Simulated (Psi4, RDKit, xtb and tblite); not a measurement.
Torsional profile of SMILES c1c(occ1)-c1oc(cc1)-c1ccco1. Scanned: dihedral O3–C4–C5–O14; all other coordinates were relaxed at GFN2-xTB. Points at φ and −φ are mirror images. Heavy atoms are numbered in the order of the SMILES c1coc(-c2ccc(-c3ccco3)o2)c1, hydrogens after them in the order of the atoms that carry them; the mirror image has the same energies with the sign of each dihedral reversed.

Levels: PBE0/def2-SVP // GFN2-xTB (Psi4); MMFF94 // GFN2-xTB (RDKit); GFN2-xTB (xtb and tblite).

Energies in eV, each method relative to its own lowest point.

```
φ / °  PBE0/def2-SVP  MMFF94  GFN2-xTB
-----  -------------  ------  --------
-165           0.017   0.017     0.016
-150           0.065   0.065     0.060
-135           0.130   0.139     0.125
-120           0.196   0.225     0.193
-105           0.245   0.299     0.247
-90            0.259   0.330     0.267
-75            0.230   0.306     0.247
-60            0.182   0.249     0.197
-45            0.136   0.185     0.136
-30            0.101   0.131     0.083
-15            0.081   0.097     0.047
0              0.075   0.085     0.034
15             0.081   0.097     0.047
30             0.101   0.131     0.083
45             0.136   0.185     0.136
60             0.182   0.249     0.197
75             0.230   0.306     0.247
90             0.259   0.330     0.267
105            0.245   0.299     0.247
120            0.196   0.225     0.193
135            0.130   0.139     0.125
150            0.065   0.065     0.060
165            0.017   0.017     0.016
180            0.000   0.000     0.000
```
